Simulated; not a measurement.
Values are calculated unless marked as measured or tabulated.
Task: These are the eigenvalues of the occupied orbitals of an atom or ion with whole-number occupations (eV). Code: a radial shooting solver on a logarithmic mesh with Libxc functionals. Model: non-relativistic Kohn-Sham, LDA (Slater exchange, VWN5 correlation), spin-polarised, spherical densities, point nucleus.

orbital  eigenvalue
1s up     -134745.8
1s down   -134745.8
2s up     -24054.02
2s down   -24053.91
2p up     -23388.10
2p down   -23388.01
3s up     -6350.492
3s down   -6350.446
3p up     -6013.073
3p down   -6013.031
3d up     -5380.345
3d down   -5380.281
4s up     -1724.925
4s down   -1724.852
4p up     -1561.168
4p down   -1561.092
4d up     -1253.119
4d down   -1253.032
4f up     -819.8626
4f down   -819.7825
5s up     -393.0258
5s down   -392.8703
5p up     -323.6951
5p down   -323.5355
5d up     -198.8248
5d down   -198.6379
6s up      -57.1659
6s down    -55.6835
5f up      -44.6220
5f down    -44.2271
6p up      -36.6965
6p down    -34.9795
6d up       -7.3062
7s up       -4.9027
7s down     -4.0089

Which element is it, and in what charge state? The configuration may be excited. Open shells, if any, are filled with parallel spins first.

Result: Z = 106, seaborgium, charge 0: Sg in [Rn] 5f14 6d4 7s2. The list shows which subshells hold electrons but not how many an open one holds; the 1s level, -4951.8 hartree, gives Z - s = 99.5 by -(Z - s)^2/2, which with screening narrows Z to a few neighbours, and the depths of the outer levels then fix element, charge and occupations together.

Run time: the run behind this took 0.31 s (wall time) on one thread (processor not recorded).
